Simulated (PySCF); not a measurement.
Ligands exchanged one at a time, In SiH3-N(CH3)2. All species are isolated molecules in the gas phase. One relaxed conformer stands for each flexible species; it need not be the lowest. Strings in code marks are SMILES.

Method: PBE-D3(BJ)/def2-TZVP // B3LYP-D3(BJ)/def2-SVP (PySCF 2.14.0). All candidates: neutral, multiplicity 1. Excitations are Tamm–Dancoff values on a coarser integration grid. The basis has no diffuse functions, so Rydberg states are missing or too high.

The LUMO is -3.22 eV, the S1 excitation (TDA) is 3.06 eV and the T1 excitation (TDA) is 2.63 eV.

Task: Identify which member has these values.
A) `C[N](C)[In]([SiH3])[SiH3]` (C–N–In–Si torsion 1°)
B) `C[N](C)[In]([N](C)C)[N](C)C`
C) `C[N](C)[In]([SiH3])[N](C)C` (C–N–In–Si torsion 13°, Si–In–N–C torsion -166°)
D) `[SiH3][In]([SiH3])[SiH3]`

Result: D, `[SiH3][In]([SiH3])[SiH3]`. The others give `C[N](C)[In]([SiH3])[N](C)C` (C–N–In–Si torsion 13°, Si–In–N–C torsion -166°): -1.70 eV, 3.10 eV, 2.49 eV; `C[N](C)[In]([SiH3])[SiH3]` (C–N–In–Si torsion 1°): -2.38 eV, 3.38 eV, 2.17 eV; `C[N](C)[In]([N](C)C)[N](C)C`: -1.77 eV, 2.89 eV, 2.46 eV
